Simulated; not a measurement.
The structure below was handed to an optimiser as a first guess. Ge3H5, drawn as [GeH2]=[Ge][GeH3].

```xyz
8

Ge     0.3504     0.2377    -1.1610
Ge     2.2516    -0.1678    -0.4166
Ge    -1.7226    -0.0573     0.0228
H      2.3326    -0.7495     1.1426
H      3.3353     1.0790    -0.3628
H     -2.3315     1.3081     0.4165
H     -2.6950    -0.7752    -0.9505
H     -1.5208    -0.8748     1.3091
```
Charge 0, spin multiplicity 2.

Task: Where does a relaxation with PBE0/def2-TZVP, unrestricted as run take it?

Result: After 19 energy evaluations the energy has fallen by 30.5 kcal/mol and the intended bonds are there. The end point (C1): minimum.

Final geometry:
Bonds (Å): Ge1–Ge2 2.383, Ge1–Ge3 2.501, Ge2–H4 1.548, Ge2–H5 1.548, Ge3–H6 1.544, Ge3–H7 1.544, Ge3–H8 1.544; angles (°): Ge2–Ge1–Ge3 91.3, Ge1–Ge2–H4 127.4, Ge1–Ge2–H5 124.3, H4–Ge2–H5 106.8, Ge1–Ge3–H6 109.4, Ge1–Ge3–H7 109.5, Ge1–Ge3–H8 115.8, H6–Ge3–H7 106.7, H6–Ge3–H8 107.5, H7–Ge3–H8 107.5.

Another start of this set ends 4.28 kcal/mol lower at this level ([GeH]1[GeH2][GeH2]1; Cs). At the end point <S²> = 0.77. Bonds are judged by distance (1.2 times the sum of covalent radii, 1.32 for bridging hydrogen, 1.5 where pieces are held stiffly; atoms across a flat four-ring of two O, N, S or halogen bridges, and doubly bridged s-block atoms, are not joined).
